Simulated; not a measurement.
Species: V II. Configuration: [Ar] 3d4.

Calculated with a radial shooting solver on a logarithmic mesh with Libxc functionals: scalar-relativistic Kohn-Sham, PBE, spin-unpolarised, spherical densities, finite nucleus; Fermi nuclear charge, rms radius 3.6002 fm.

Energy parts (eV):
| part | energy |
|---|---|
| total | -25816.491 |
| kinetic | 26055.470 |
| electron-nucleus | -61379.576 |
| Hartree | 10736.155 |
| exchange-correlation | -1228.539 |

Orbitals (lengths in bohr, moments of r in powers of bohr):
| orbital | occ. | eigenvalue (eV) | <r^4> |
|---|---|---|---|
| 1s | 2 | -5367.770 | 0.00009068 |
| 2s | 2 | -604.9125 | 0.02215 |
| 2p | 6 | -505.5106 | 0.01758 |
| 3s | 2 | -73.1837 | 1.821 |
| 3p | 6 | -47.1825 | 2.801 |
| 4s | 0 | -9.4959 | 220.9 |
| 3d | 4 | -8.9877 | 30.98 |
| 4p | 0 | -5.8299 | 594.0 |

The highest occupied level is 3d at -8.988 eV. The configuration is held as typed, so some empty levels lie below it. The density falls to 0.001 e/bohr^3 at r = 3.69 bohr. The electron density at the nucleus is 9941 e/bohr^3 (large components only). Summed over all electrons, <r^2> = 23.55 bohr^2, which gives a Langevin (diamagnetic) susceptibility term of -18.7 x 10^-6 cm^3/mol. For comparison, the ionisation energy in NIST's Atomic Spectra Database is 14.63 eV (measured). In exact Kohn-Sham theory the highest level is minus the ionisation energy, but local and semilocal functionals leave it too shallow, through self-interaction and a potential that decays too fast; potentials with the right tail come closer.

Beside tabulated values, note that spin-unpolarised runs miss the spin-polarisation part of the exchange energy of open shells.

Cost: the calculation behind this needed 0.09 s (wall time) on one thread (processor not recorded).
